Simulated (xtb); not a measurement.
Someone meant to run GFN2-xTB (xtb) on C5H12Si, charge +1, doublet, at a GFN2-xTB geometry (a state made from the parent by changing its charge; the spin is typed, not shown lowest).

xtb was given this input:
```
$ xtb mol.xyz --gfn 2 --chrg 1 --uhf 1 --json

# file mol.xyz
18

C     1.98742222   -0.71387019    1.21039640
C     1.55347815    0.02772452    0.23549644
Si   -0.40674766    0.15074491   -0.16653861
C    -0.62098056    1.98758016   -0.57878704
C    -1.51306925   -0.51904359    1.21237923
C    -0.22472511   -1.09503153   -1.63248113
H     3.02814494   -0.66592410    1.52054307
H     1.38616650   -1.39444468    1.79194372
H     2.13537443    0.66765115   -0.40495820
H    -1.65171731    2.18907041   -0.86195158
H     0.01401259    2.29848376   -1.40600822
H    -0.39466899    2.63030928    0.26936202
H    -1.34268535    0.00041892    2.15316636
H    -2.56436871   -0.38211288    0.96723872
H    -1.36417064   -1.58259184    1.38769868
H     0.45494310   -0.72256590   -2.39229668
H     0.11608295   -2.07310296   -1.30794618
H    -0.67052840   -1.14216655   -1.82813813
```

What the program printed (banner, timings and long lists left out):

```
   ID    Z sym.   atoms
    1    6 C      1, 2, 4-6
    2   14 Si     3
    3    1 H      7-18

           -------------------------------------------------
          |                Calculation Setup                |
           -------------------------------------------------

           -------------------------------------------------
          |                 G F N 2 - x T B                 |
           -------------------------------------------------

          ...................................................
          :                      SETUP                      :
          :.................................................:
          :  # basis functions                  42          :
          :  # atomic orbitals                  41          :
          :  # shells                           25          :
          :  # electrons                        35          :
          :  max. iterations                   250          :
          :  Hamiltonian                  GFN2-xTB          :
          :  restarted?                      false          :
          :  GBSA solvation                  false          :
          :  PC potential                    false          :
          :  electronic temp.          300.0000000     K    :
          :  accuracy                    1.0000000          :
          :  -> integral cutoff          0.2500000E+02      :
          :  -> integral neglect         0.1000000E-07      :
          :  -> SCF convergence          0.1000000E-05 Eh   :
          :  -> wf. convergence          0.1000000E-03 e    :
          :  Broyden damping             0.4000000          :
          :  net charge                          1          :
          :  unpaired electrons                  1          :
          ...................................................

 iter      E             dE          RMSdq      gap      omega  full diag
   1    -18.2011283 -0.182011E+02  0.429E+00    4.29       0.0  T
   2    -18.2966461 -0.955178E-01  0.357E+00    4.11       1.0  T
   3    -18.3398281 -0.431820E-01  0.229E+00    4.06       1.0  T
   4    -18.3091411  0.306869E-01  0.161E+00    4.11       1.0  T
   5    -18.3408795 -0.317383E-01  0.802E-01    4.15       1.0  T
   6    -18.3467046 -0.582509E-02  0.319E-01    4.09       1.0  T
   7    -18.3467554 -0.508838E-04  0.170E-01    4.10       1.0  T
   8    -18.3467088  0.466666E-04  0.815E-02    4.08       1.0  T
   9    -18.3467652 -0.563873E-04  0.412E-02    4.10       1.0  T
[...]
         :: total energy             -16.895170750913 Eh    ::
[...]

Wiberg/Mayer (AO) data.
largest (>0.10) Wiberg bond orders for each atom

 ---------------------------------------------------------------------------
     #   Z sym  total        # sym  WBO       # sym  WBO       # sym  WBO
 ---------------------------------------------------------------------------
     1   6 C    3.976 --     2 C    2.089     8 H    0.937     7 H    0.874
     2   6 C    3.843 --     1 C    2.089     9 H    0.939     3 Si   0.586
     3  14 Si   3.507 --     5 C    0.971     4 C    0.953     6 C    0.767
                             2 C    0.586
     4   6 C    3.987 --    12 H    0.963    11 H    0.960    10 H    0.959
                             3 Si   0.953
     5   6 C    3.987 --     3 Si   0.971    13 H    0.963    15 H    0.962
                            14 H    0.958
     6   6 C    3.895 --    16 H    0.963    17 H    0.959    18 H    0.931
                             3 Si   0.767
     7   1 H    0.971 --     1 C    0.874
     8   1 H    0.986 --     1 C    0.937
     9   1 H    0.984 --     2 C    0.939
    10   1 H    0.991 --     4 C    0.959
    11   1 H    0.991 --     4 C    0.960
    12   1 H    0.992 --     4 C    0.963
    13   1 H    0.992 --     5 C    0.963
    14   1 H    0.990 --     5 C    0.958
    15   1 H    0.992 --     5 C    0.962
    16   1 H    0.992 --     6 C    0.963
    17   1 H    0.991 --     6 C    0.959
    18   1 H    0.972 --     6 C    0.931
 ---------------------------------------------------------------------------

Topologies differ in total number of bonds
Writing topology from bond orders to xtbtopo.mol

molecular dipole:
                 x           y           z       tot (Debye)
 q only:        0.377      -0.093       0.137
   full:        0.473      -0.210       0.043       1.321
molecular quadrupole (traceless):
                xx          xy          yy          xz          yz          zz
 q only:        3.257      -1.745      -2.070       2.694      -2.187      -1.187
  q+dip:        2.987      -1.508      -1.899       1.982      -3.839      -1.088
   full:        3.464      -1.653      -2.638       3.232      -2.095      -0.826

           -------------------------------------------------
          | TOTAL ENERGY              -16.895170750913 Eh   |
          | GRADIENT NORM               5.729209458261 Eh/α |
          | HOMO-LUMO GAP               4.096896148683 eV   |
           -------------------------------------------------

normal termination of xtb
```

Task: Why isn't this the intended calculation, and what should change?

Result: Atom 18 was placed far too close to atom 6. The run ends without an error, but with the wrong result: -16.89517 Eh against -18.01458 Eh for the correct input (702.4 kcal/mol). Signs: gap 4.10 eV in place of 4.13 eV; gradient norm 5.729 Eh/bohr in place of 0.000 Eh/bohr. Mend: move it back to a bonding distance.
```diff
-H    -0.67052840   -1.14216655   -1.82813813
+H     -1.21539909    -1.19977601    -2.06727446
```
